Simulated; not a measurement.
Species: the scandium ion Sc14+. Configuration: 1s1.5 2s2 2p3.5 (fractional occupations, a model configuration). Method: scalar-relativistic Kohn-Sham, PBE, spin-polarised, spherical densities, finite nucleus; open shells are filled with parallel spins first; Fermi nuclear charge, rms radius 3.5459 fm; computed with a radial shooting solver on a logarithmic mesh with Libxc functionals.

Normalised radial functions P(r) = r R(r), r in bohr:

```
   r/bohr * 2p down (the largest magnitude, 1.85, reaches the edge; | marks zero)
 0.004705 *
 0.005179 *
 0.005701 *
 0.006275 *
 0.006963 *
 0.007665 |*
 0.008437 |*
 0.009287 |*
  0.01022 |*
  0.01125 |*
  0.01239 |*
  0.01374 | *
  0.01513 | *
  0.01665 | *
  0.01833 |  *
  0.02018 |  *
  0.02221 |   *
  0.02445 |    *
  0.02713 |     *
  0.02986 |     *
  0.03287 |       *
  0.03618 |        *
  0.03983 |         *
  0.04384 |           *
  0.04826 |             *
  0.05355 |               *
  0.05895 |                  *
  0.06489 |                    *
  0.07142 |                       *
  0.07862 |                          *
  0.08654 |                             *
  0.09526 |                                 *
   0.1057 |                                     *
   0.1164 |                                        *
   0.1281 |                                           *
    0.141 |                                              *
   0.1552 |                                                 *
   0.1708 |                                                   *
    0.188 |                                                     *
   0.2086 |                                                      *
   0.2297 |                                                      *
   0.2528 |                                                     *
   0.2783 |                                                   *
   0.3063 |                                                *
   0.3372 |                                            *
   0.3712 |                                       *
   0.4118 |                                  *
   0.4533 |                            *
    0.499 |                       *
   0.5493 |                  *
   0.6046 |             *
   0.6656 |         *
   0.7326 |      *
   0.8129 |   *
   0.8948 |  *
    0.985 | *
    1.084 |*
```

2p down: eigenvalue -882.30 eV, 0 radial nodes, <r> = 0.278 bohr, 90 % of the charge inside 0.452 bohr.

Timing: the run behind this took 0.12 s (wall time) on one thread (processor not recorded).
